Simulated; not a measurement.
The input:
Input:
```yaml
crystal:
  periodic: [false, false, false]
  atoms:
    - {symbol: N, position_ang: [-0.00000000, -0.00000000, -1.24096110]}
    - {symbol: C, position_ang: [-0.00000000, -0.00000000, -0.07274307]}
    - {symbol: O, position_ang: [0.00000000, 0.00000000, 1.14039827]}
basis:
  gaussian:
    orbitals: def2-TZVP
hamiltonian:
  xc: hf
total_charge: -1
```

Task: What does this run give for the number of basis functions, total energy?

Result: 
| Property | Result |
|---|---|
| number of basis functions | 93 |
| total energy | -334.555685 Ry |

The cyanate anion is bound, but def2-TZVP has no diffuse functions, so its total energy would still fall in a larger basis.
